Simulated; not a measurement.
A structure relaxed at PBE-D4/def2-SVP, charge 1, singlet:

```xyz
115

Sn   -0.669   -3.360   -2.746
Sn   -2.933   -0.034   -2.271
Sn   -2.976   -2.215    0.380
Sn   -1.081    2.612   -1.677
Sn   -1.165   -1.125    2.896
Sn    2.271   -2.009   -1.581
Sn    0.813   -3.091    1.136
Sn    0.888    0.459   -3.216
Sn   -2.508    1.095    0.871
Sn    0.520    2.258    1.880
Sn    2.624   -0.406    1.939
Sn    2.664    1.768   -0.708
O    -1.909   -0.563   -0.469
O     0.703   -3.276   -0.935
O     0.743   -1.598   -3.005
O    -1.137    0.959   -3.015
O    -2.977    1.786   -1.175
O    -1.208   -2.772    1.544
O    -3.026   -0.775    1.948
O     0.978    2.198   -1.984
O    -0.950    2.536    0.380
O     0.908   -1.537    2.581
O    -0.989    0.871    2.428
O     2.553   -1.988    0.491
O     2.580    0.029   -1.962
O     1.417    0.770    0.673
O    -2.189   -1.807   -3.294
O    -2.211   -3.572   -1.133
O    -4.328   -1.243   -1.054
O     2.020    1.297    3.185
O     2.055    3.328    0.703
O     4.016    0.787    0.712
C    -4.333    0.452   -3.867
C    -5.351   -0.643   -4.169
C    -4.388   -3.655    1.206
C    -3.769   -5.018    1.505
C    -1.458    4.596   -2.448
C    -2.586    5.280   -1.677
C    -1.436   -1.708    4.960
C    -0.679   -2.995    5.288
C     3.888   -3.050   -2.571
C     4.164   -2.465   -3.955
C     1.510   -4.971    1.950
C     2.724   -5.497    1.185
C     1.508    1.065   -5.199
C     1.073    2.494   -5.519
C    -4.067    2.268    1.824
C    -4.133    2.043    3.329
C     0.079    3.912    3.217
C     1.323    4.587    3.785
C     4.132   -1.190    3.292
C     5.066   -0.118    3.843
C     4.155    2.924   -1.786
C     3.676    4.322   -2.160
H    -1.951   -1.486   -4.187
H    -1.970   -4.375   -0.628
H    -4.996   -1.789   -1.512
H     1.787    1.129    4.117
H     1.829    4.206    0.343
H     4.881    0.436    0.429
H    -4.807    1.400   -3.542
H    -3.691    0.685   -4.741
H    -5.980   -0.379   -5.044
H    -4.860   -1.612   -4.394
H    -6.045   -0.803   -3.318
H    -4.765   -3.154    2.120
H    -5.230   -3.724    0.488
H    -4.498   -5.688    2.010
H    -3.454   -5.542    0.577
H    -2.882   -4.933    2.164
H    -0.493    5.140   -2.389
H    -1.697    4.457   -3.522
H    -2.804    6.281   -2.106
H    -3.521    4.686   -1.710
H    -2.327    5.425   -0.609
H    -1.097   -0.845    5.570
H    -2.533   -1.803    5.096
H    -0.818   -3.272    6.353
H    -1.034   -3.849    4.676
H     0.410   -2.885    5.108
H     4.760   -2.977   -1.891
H     3.582   -4.115   -2.608
H     4.995   -3.006   -4.455
H     3.276   -2.538   -4.616
H     4.448   -1.395   -3.898
H     1.728   -4.769    3.018
H     0.645   -5.664    1.911
H     3.078   -6.455    1.618
H     2.486   -5.682    0.118
H     3.571   -4.782    1.216
H     2.610    0.937   -5.217
H     1.075    0.319   -5.897
H     1.397    2.786   -6.539
H    -0.030    2.605   -5.478
H     1.508    3.226   -4.809
H    -3.837    3.314    1.540
H    -5.001    1.976    1.303
H    -4.952    2.640    3.784
H    -4.322    0.976    3.563
H    -3.190    2.333    3.834
H    -0.548    4.599    2.614
H    -0.572    3.476    4.002
H     1.050    5.427    4.457
H     1.946    3.879    4.368
H     1.973    4.993    2.985
H     3.557   -1.710    4.085
H     4.665   -1.966    2.705
H     5.821   -0.559    4.528
H     5.612    0.408    3.035
H     4.512    0.659    4.407
H     5.051    2.943   -1.134
H     4.392    2.305   -2.676
H     4.438    4.857   -2.767
H     2.738    4.290   -2.751
H     3.490    4.946   -1.262
```

Give its formula.

C₂₂H₆₁O₂₀Sn₁₂⁺.

Summarise the bond lengths by kind (pairs closer than 1.2 times the sum of covalent radii, bridged metal pairs left out).

54 × O–Sn 2.06 to 2.27 Å; 11 × C–Sn 2.16 to 2.18 Å; 11 × C–C 1.52 to 1.53 Å; 55 × C–H 1.11 Å; 6 × H–O 0.98 Å.

In the def2 sets Sn takes a core potential; there is no spin–orbit coupling. Single mean-field runs in def2-SVP are fitted with def2-universal-jkfit.

The PBE-D4/def2-SVP relaxation behind this (115 atoms in its input) took 4.4 min of wall time on one NVIDIA H100 GPU, with 11 threads of AMD EPYC 7R13. Launch command: `dft run in.yaml --threads 11 --pin off --events-out ev --progress --plain --max-ram 174080MiB --backend cuda --devices 0, --max-vram 75GiB`. The host was shared with other jobs. The program was a development build.
